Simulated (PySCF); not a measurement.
Isomers of C7H11ClSi.

All values: PBE0/pcSseg-1 (PySCF) at GFN2-xTB geometries, gas phase, one conformer each.

Task: Rank by dipole moment, lowest first.
A. `[CH:1]#[C:2][Si@@H:3]1[CH2:4][CH2:5][CH2:6][CH2:7][C@@H:8]1[Cl:9]` with C2–Si3–C4–C5 -69°, Si3–C4–C5–C6 -57°, C4–C5–C6–C7 69°, C5–C6–C7–C8 -70°
B. `[CH2:1]=[C:2]1[CH2:3][C@H:4]1[SiH2:5][C:6]1([Cl:7])[CH2:8][CH2:9]1` with C3–C4–Si5–C6 23°, C4–Si5–C6–Cl7 64°
C. `[CH:1]#[C:2][C@@H:3]1[CH2:4][SiH2:5][CH2:6][CH2:7][C@H:8]1[Cl:9]` with C2–C3–C4–Si5 -68°, C3–C4–Si5–C6 -45°, C4–Si5–C6–C7 46°, Si5–C6–C7–C8 -57°
D. `[Cl:1][CH2:2][SiH2:3][C:4]1=[CH:5][C@H:6]1[CH:7]1[CH2:8][CH2:9]1` with Cl1–C2–Si3–C4 -63°, C2–Si3–C4–C5 -169°, C5–C6–C7–C8 -125°
E. `[CH2:1]=[C:2]1[CH2:3][C@@H:4]1[C:5]1([Cl:6])[CH2:7][SiH2:8][CH2:9]1` with C3–C4–C5–Cl6 -163°, C1–C2–C3–C4 -178°, C2–C3–C4–C5 111°, C4–C5–C7–Si8 109°, C5–C7–Si8–C9 10°

Result: C (1.46 D), B (1.81 D), D (1.97 D), E (2.19 D), A (2.57 D).

Task: Rank by the lowest IAO charge on any atom, lowest value first.
A. `[CH2:1]=[C:2]1[CH2:3][C@@H:4]([C:5]2([Cl:6])[CH2:7][CH2:8]2)[SiH2:9]1` with C3–C4–C5–Cl6 -71°
B. `[Cl:1][CH2:2][SiH2:3][C:4]1=[CH:5][C@H:6]1[CH:7]1[CH2:8][CH2:9]1` with Cl1–C2–Si3–C4 -63°, C2–Si3–C4–C5 -169°, C5–C6–C7–C8 -125°
C. `[CH2:1]=[C:2]1[CH2:3][C@@H:4]1[C:5]1([Cl:6])[CH2:7][SiH2:8][CH2:9]1` with C3–C4–C5–Cl6 -163°, C1–C2–C3–C4 -178°, C2–C3–C4–C5 111°, C4–C5–C7–Si8 109°, C5–C7–Si8–C9 10°
D. `[CH2:1]=[CH:2][SiH2:3][C@@:4]([CH3:5])([Cl:6])[C:7]#[C:8][CH3:9]` with C1–C2–Si3–C4 128°, C2–Si3–C4–C5 -179°

Result: C (-0.546 e), B (-0.525 e), D (-0.436 e), A (-0.371 e).

Task: Rank by the highest Hirshfeld charge on any atom, lowest value first.
A. `[CH2:1]=[CH:2][C@@H:3]1[CH:4]=[CH:5][CH2:6][CH2:7][Si@@H:8]1[Cl:9]` with C1–C2–C3–C4 -139°, C2–C3–C4–C5 -171°, C4–C5–C6–C7 57°, C5–C6–C7–Si8 -55°, C6–C7–Si8–Cl9 131°
B. `[CH:1]#[C:2][C@@H:3]1[CH2:4][SiH2:5][CH2:6][CH2:7][C@H:8]1[Cl:9]` with C2–C3–C4–Si5 -68°, C3–C4–Si5–C6 -45°, C4–Si5–C6–C7 46°, Si5–C6–C7–C8 -57°
C. `[Cl:1][CH2:2][SiH2:3][C:4]1=[CH:5][C@H:6]1[CH:7]1[CH2:8][CH2:9]1` with Cl1–C2–Si3–C4 -63°, C2–Si3–C4–C5 -169°, C5–C6–C7–C8 -125°

Result: B (+0.334 e), C (+0.345 e), A (+0.367 e).

All values together:

| SMILES | μ (D) | HOMO (eV) | LUMO (eV) | lowest IAO charge (e) | highest IAO charge (e) | lowest Hirshfeld charge (e) | highest Hirshfeld charge (e) |
| --- | --- | --- | --- | --- | --- | --- | --- |
| C=C1[SiH2]C[C@H]1C1(Cl)CC1 | 1.91 | -7.63 | -0.75 | -0.539 (C) | +0.717 (Si) | -0.168 (C) | +0.341 (Si) |
| C#C[C@@H]1CC[SiH2]C[C@H]1Cl | 1.67 | -7.85 | 0.38 | -0.548 (C) | +0.746 (Si) | -0.171 (C) | +0.329 (Si) |
| C=C1C[C@@H](C2(Cl)CC2)[SiH2]1 | 1.93 | -7.57 | -0.66 | -0.371 (C) | +0.701 (Si) | -0.115 (C) | +0.342 (Si) |
| C=C[C@@H]1C=CCC[Si@@H]1Cl | 1.86 | -6.83 | 0.15 | -0.550 (C) | +0.937 (Si) | -0.161 (C) | +0.367 (Si) |
| C#C[Si@@H]1CCCC[C@@H]1Cl | 2.57 | -7.60 | -0.02 | -0.542 (C) | +0.914 (Si) | -0.158 (C) | +0.373 (Si) |
| ClC[SiH2]C1=C[C@H]1C1CC1 | 1.97 | -7.14 | -0.66 | -0.525 (C) | +0.778 (Si) | -0.124 (C) | +0.345 (Si) |
| C#C[C@@H]1C[SiH2]CC[C@H]1Cl | 1.46 | -7.86 | 0.36 | -0.544 (C) | +0.749 (Si) | -0.167 (C) | +0.334 (Si) |
| C=C[SiH2][C@@](C)(Cl)C#CC | 2.07 | -7.21 | -0.36 | -0.436 (C) | +0.775 (Si) | -0.139 (C) | +0.325 (Si) |
| C=C1C[C@@H]1C1(Cl)C[SiH2]C1 | 2.19 | -7.67 | -0.09 | -0.546 (C) | +0.731 (Si) | -0.173 (C) | +0.350 (Si) |
| C=C1C[C@H]1[SiH2]C1(Cl)CC1 | 1.81 | -7.09 | 0.17 | -0.434 (C) | +0.782 (Si) | -0.135 (C) | +0.336 (Si) |

Conformers: `[CH2:1]=[C:2]1[SiH2:3][CH2:4][C@H:5]1[C:6]1([Cl:7])[CH2:8][CH2:9]1` with C4–C5–C6–Cl7 -70°, C1–C2–Si3–C4 -163°, C2–Si3–C4–C5 -6°, Si3–C4–C5–C6 -112°, C5–C6–C8–C9 -111°; `[CH:1]#[C:2][C@@H:3]1[CH2:4][CH2:5][SiH2:6][CH2:7][C@H:8]1[Cl:9]` with C2–C3–C4–C5 -59°, C3–C4–C5–Si6 -58°, C4–C5–Si6–C7 47°, C5–Si6–C7–C8 -46°; `[CH2:1]=[C:2]1[CH2:3][C@@H:4]([C:5]2([Cl:6])[CH2:7][CH2:8]2)[SiH2:9]1` with C3–C4–C5–Cl6 -71°; `[CH2:1]=[CH:2][C@@H:3]1[CH:4]=[CH:5][CH2:6][CH2:7][Si@@H:8]1[Cl:9]` with C1–C2–C3–C4 -139°, C2–C3–C4–C5 -171°, C4–C5–C6–C7 57°, C5–C6–C7–Si8 -55°, C6–C7–Si8–Cl9 131°; `[CH:1]#[C:2][Si@@H:3]1[CH2:4][CH2:5][CH2:6][CH2:7][C@@H:8]1[Cl:9]` with C2–Si3–C4–C5 -69°, Si3–C4–C5–C6 -57°, C4–C5–C6–C7 69°, C5–C6–C7–C8 -70°; `[Cl:1][CH2:2][SiH2:3][C:4]1=[CH:5][C@H:6]1[CH:7]1[CH2:8][CH2:9]1` with Cl1–C2–Si3–C4 -63°, C2–Si3–C4–C5 -169°, C5–C6–C7–C8 -125°; `[CH:1]#[C:2][C@@H:3]1[CH2:4][SiH2:5][CH2:6][CH2:7][C@H:8]1[Cl:9]` with C2–C3–C4–Si5 -68°, C3–C4–Si5–C6 -45°, C4–Si5–C6–C7 46°, Si5–C6–C7–C8 -57°; `[CH2:1]=[CH:2][SiH2:3][C@@:4]([CH3:5])([Cl:6])[C:7]#[C:8][CH3:9]` with C1–C2–Si3–C4 128°, C2–Si3–C4–C5 -179°; `[CH2:1]=[C:2]1[CH2:3][C@@H:4]1[C:5]1([Cl:6])[CH2:7][SiH2:8][CH2:9]1` with C3–C4–C5–Cl6 -163°, C1–C2–C3–C4 -178°, C2–C3–C4–C5 111°, C4–C5–C7–Si8 109°, C5–C7–Si8–C9 10°; `[CH2:1]=[C:2]1[CH2:3][C@H:4]1[SiH2:5][C:6]1([Cl:7])[CH2:8][CH2:9]1` with C3–C4–Si5–C6 23°, C4–Si5–C6–Cl7 64°.

Timing: 10 timed runs behind this (PBE0/pcSseg-1 NMR shielding; inputs of 20 atoms) took 46 s to 2.4 min of wall time each (median 89 s), on one thread of various Arm Neoverse and Intel Xeon processors. The hosts were shared with other jobs, which can slow a run.
